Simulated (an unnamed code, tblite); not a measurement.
Spin states of trans-[FeCl2(acac)2]- (C₁₀H₁₄Cl₂FeO₄⁻), formally d⁵, each relaxed with PBE-D4/def2-SVP in the unnamed code. Electronic energies in the gas phase.

The xTB rows come from tblite. Single mean-field runs in def2-TZVP are fitted with def2-universal-jkfit. HOMO above LUMO, or a gap near zero within one spin, warns that the state may not be the lowest or that an electron is smeared out. The name describes the sextet; other states may take another shape.

Doublet geometry:

Cartesian coordinates in Å:
```
Fe 0.003 -0.004 -0.002
Cl -1.323 1.625 0.910
Cl 1.329 -1.633 -0.915
O -0.835 -1.313 1.110
C -0.406 -1.638 2.265
C -1.218 -2.719 2.954
C 0.724 -1.092 2.916
C 1.553 -0.093 2.357
C 2.750 0.412 3.142
O 1.404 0.452 1.216
H -0.858 -2.936 3.978
H -2.283 -2.408 2.995
H -1.179 -3.648 2.349
H 0.975 -1.471 3.917
H 2.824 -0.042 4.149
H 2.686 1.516 3.239
H 3.678 0.193 2.574
O 0.840 1.306 -1.115
C 0.407 1.636 -2.266
C 1.216 2.721 -2.953
C -0.724 1.092 -2.916
C -1.551 0.091 -2.359
C -2.751 -0.412 -3.141
O -1.398 -0.458 -1.220
H 0.860 2.935 -3.979
H 1.165 3.652 -2.350
H 2.283 2.419 -2.986
H -0.979 1.475 -3.915
H -2.822 0.038 -4.150
H -3.678 -0.183 -2.575
H -2.695 -1.516 -3.231
```

Quartet geometry (Ci within 0.1 Å):

```xyz
31

Fe    0.012    0.007   -0.015
Cl   -1.228   -0.281    1.897
Cl    1.249    0.290   -1.927
O    -1.498   -0.438   -1.099
C    -1.679   -1.488   -1.805
C    -2.825   -1.374   -2.795
C    -0.929   -2.679   -1.737
C     0.159   -2.883   -0.843
C     0.903   -4.211   -0.885
O     0.579   -2.039   -0.003
H    -3.033   -2.325   -3.320
H    -3.737   -1.032   -2.265
H    -2.572   -0.591   -3.541
H    -1.210   -3.498   -2.415
H     0.441   -4.954   -1.565
H     0.961   -4.631    0.140
H     1.946   -4.021   -1.213
O     1.521    0.454    1.072
C     1.686    1.493    1.798
C     2.820    1.369    2.799
C     0.928    2.680    1.740
C    -0.151    2.889    0.838
C    -0.911    4.207    0.896
O    -0.555    2.055   -0.020
H     3.026    2.317    3.333
H     2.554    0.585    3.538
H     3.737    1.025    2.279
H     1.195    3.490    2.434
H    -0.455    4.949    1.580
H    -1.950    4.000    1.228
H    -0.981    4.636   -0.125
```

Sextet geometry:

Cartesian coordinates in Å:
```
Fe -0.022 0.029 -0.021
Cl 1.632 -1.069 1.219
Cl -1.683 1.110 -1.259
O -1.500 -0.683 1.252
C -2.380 -1.547 0.957
C -3.530 -1.662 1.947
C -2.378 -2.386 -0.186
C -1.355 -2.403 -1.168
C -1.470 -3.381 -2.327
O -0.324 -1.666 -1.184
H -4.248 -2.466 1.693
H -3.122 -1.837 2.964
H -4.066 -0.691 1.981
H -3.213 -3.091 -0.304
H -2.352 -4.047 -2.253
H -0.547 -3.994 -2.382
H -1.527 -2.803 -3.273
O 1.462 0.741 -1.287
C 2.373 1.563 -0.966
C 3.545 1.642 -1.933
C 2.385 2.383 0.190
C 1.346 2.422 1.154
C 1.478 3.371 2.336
O 0.289 1.723 1.138
H 4.284 2.421 -1.663
H 4.049 0.653 -1.956
H 3.164 1.830 -2.957
H 3.245 3.052 0.336
H 2.373 4.021 2.278
H 1.525 2.769 3.267
H 0.566 3.998 2.406
```

Run but left out: HF/STO-3G, HF/def2-SVP, MP2/def2-SVP (doublet: ⟨S²⟩ 1.60 to 2.47, where a pure state has 0.75).

Only these spin states were relaxed.

| level | quartet − doublet (kcal/mol) | sextet − doublet (kcal/mol) | lowest of these | remarks |
| --- | --- | --- | --- | --- |
| GFN1-xTB | 28.9 | 66.1 | doublet | – |
| GFN2-xTB | 34.5 | 77.2 | doublet | – |
| LDA (SPW92)/def2-TZVP | 16.5 | 15.5 | doublet | gap within one spin near zero (doublet) |
| PBE-D4/def2-TZVP | 8.9 | 2.5 | doublet | – |
| r2SCAN-D4/def2-TZVP | 5.6 | -10.8 | sextet | spin-contaminated (⟨S²⟩ 0.93) (doublet) |
| PBE0-D4/def2-TZVP | -1.2 | -20.1 | sextet | spin-contaminated (⟨S²⟩ 0.90) (doublet) |

| state | donor atoms | mean metal–ligand distance (Å) | range (Å) | Mulliken spin on the metal (PBE0) |
| --- | --- | --- | --- | --- |
| doublet | 6 | 2.038 | 1.91–2.29 | 1.12 |
| quartet | 6 | 2.111 | 1.91–2.30 | 3.03 |
| sextet | 6 | 2.164 | 2.08–2.34 | 4.29 |

⟨S²⟩ at PBE0-D4/def2-TZVP: doublet 0.90 (pure 0.75), quartet 3.84 (pure 3.75), sextet 8.76 (pure 8.75).

Change of the sextet − doublet gap on mixing in exact exchange, in kcal/mol: PBE to PBE0 (25 % exact exchange) -22.6.

The xTB methods have no term that favours high spin, so they put low spin too low.

Time and hardware: timed runs behind this (inputs of 31 atoms), wall time on Arm Neoverse V2. For example: PBE-D4/def2-TZVP single point in the unnamed code (3 runs), 24 to 38 s each on 8 threads; r2SCAN-D4/def2-TZVP single point in the unnamed code (3 runs), 39 to 83 s each on 8 threads; PBE-D4/def2-SVP relaxation in the unnamed code (3 runs), 95 s to 2.1 min each on 8 threads; PBE0-D4/def2-TZVP single point in the unnamed code (3 runs), 72 s to 2.5 min each on 8 threads. The times give a sense of scale, and aren't a controlled comparison. The hosts were shared with other jobs. The unnamed code was a development build.
